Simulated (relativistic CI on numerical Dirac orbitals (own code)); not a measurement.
Computed by Dirac-Coulomb-Breit CI, orbitals from a KLI potential per configuration, model QED (radiative potential, 1s self-energy scaled to tabulated hydrogen-like ionisation energies), unscaled Slater integrals (own radial code, finite nucleus).

The strongest absorption lines from the ground level of an ion, among the configurations computed and to levels below about 114000 eV (vacuum wavelength in nm, gf): 0.01088 (0.008), 0.01101 (0.014), 0.01125 (0.029), 0.01130 (0.013), 0.01181 (0.078), 0.01193 (0.037), 0.01371 (0.36), 0.01427 (0.23).

Problem. Which ion is it?
A. Ra LXXXVII
B. W LXXIII
C. No CI
D. Ra LXXXV

Solution. A. Ra LXXXVII has 2 electrons and the ground level 1s2 1S_0; the strongest line goes to 1s 2p 1P°_1. The pattern of lines fixes the number of electrons, and along that sequence the line energies rise steadily with the charge (about as its square where n changes within one kind of shell, about linearly where n is kept but much faster in heavy ions where fine structure, which grows about as Z⁴, sets the gap, and irregularly where shells cross), which fixes Z. Configurations outside the model, such as inner-shell arrays, can give stronger lines. At this charge energies of transitions that change n are usually good to better than 1 %, and those within a shell (Δn = 0) to a few per cent.

LS names give the leading component of a level, which can be under half, so a name can repeat, a term be missing and a line seem to break the LS rules.

Cost: a run of the calculation behind this took 2.4 s on one thread (processor not recorded).
